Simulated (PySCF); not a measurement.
Predicted microwave data (PBE0/pcSseg-1 in PySCF (dipole) on a GFN2-xTB geometry, gas phase) for one isomer of C6H15PS:

- Rotational constants: A = 2716, B = 724.2, C = 682.5 MHz
- Dipole components: |μa| = 0.62 D, |μb| = 0.11 D, |μc| = 1.04 D
- Inertial defect: -143.37 u·Å²
- κ: -0.96

Question: Which candidate fits, each taken in the one conformer that was computed?
A. `[CH3:1][CH:2]([CH3:3])[PH:4](=[S:5])[CH:6]([CH3:7])[CH3:8]` with C1–C2–P4–S5 -56°, C2–P4–C6–C7 69°
B. `[CH3:1][CH2:2][P@@H:3](=[S:4])[C:5]([CH3:6])([CH3:7])[CH3:8]` with C1–C2–P3–S4 55°
C. `[CH3:1][CH:2]([CH3:3])[CH2:4][P:5]([CH3:6])([CH3:7])=[S:8]` with C1–C2–C4–P5 -65°, C2–C4–P5–C6 -155°
D. `[CH3:1][S:2][CH2:3][PH:4][C:5]([CH3:6])([CH3:7])[CH3:8]` with C1–S2–C3–P4 155°, S2–C3–P4–C5 73°
E. `[CH3:1][CH2:2][P:3](=[S:4])([CH2:5][CH3:6])[CH2:7][CH3:8]` with C1–C2–P3–S4 -58°, C2–P3–C5–C6 -176°, C2–P3–C7–C8 55°

Answer: D. It is CSCPC(C)(C)C, a near-prolate asymmetric top, point group C1. The candidates at the same level (rigid rotor, commonest isotopes):

| SMILES | A (MHz) | B (MHz) | C (MHz) | μa (D) | μb (D) | μc (D) | Δ (u·Å²) | point group | rotor |
| --- | --- | --- | --- | --- | --- | --- | --- | --- | --- |
| CCP(=S)(CC)CC | 1415 | 1249 | 910.4 | 0.29 | 4.47 | 1.74 | -206.51 | near Cs | asymmetric top |
| CSCPC(C)(C)C | 2716 | 724.2 | 682.5 | 0.62 | 0.11 | 1.04 | -143.37 | C1 | near-prolate asymmetric top |
| CC(C)CP(C)(C)=S | 1891 | 915.8 | 848.2 | 0.96 | 4.28 | 0.95 | -223.25 | C1 | asymmetric top |
| CC[P@@H](=S)C(C)(C)C | 1801 | 1113 | 839.6 | 2.03 | 4.00 | 0.32 | -132.68 | C1 | asymmetric top |
| CC(C)[PH](=S)C(C)C | 1669 | 1148 | 817.4 | 1.08 | 4.38 | 0.61 | -124.70 | C1 | asymmetric top |

`CC[P@@H](=S)C(C)(C)C` has B 54 % too high; `CC(C)[PH](=S)C(C)C` has B 59 % too high; `CC(C)CP(C)(C)=S` has A 30 % too low; `CCP(=S)(CC)CC` has B 72 % too high. No structure here is proved a minimum.

Cost: 5 timed runs behind this (PBE0/pcSseg-1 NMR shielding; inputs of 23 atoms) took 42 to 66 s of wall time each (median 46 s), on one thread of Arm Neoverse V1 or Arm Neoverse V2 (where recorded). Some hosts were shared, so the times are rough.
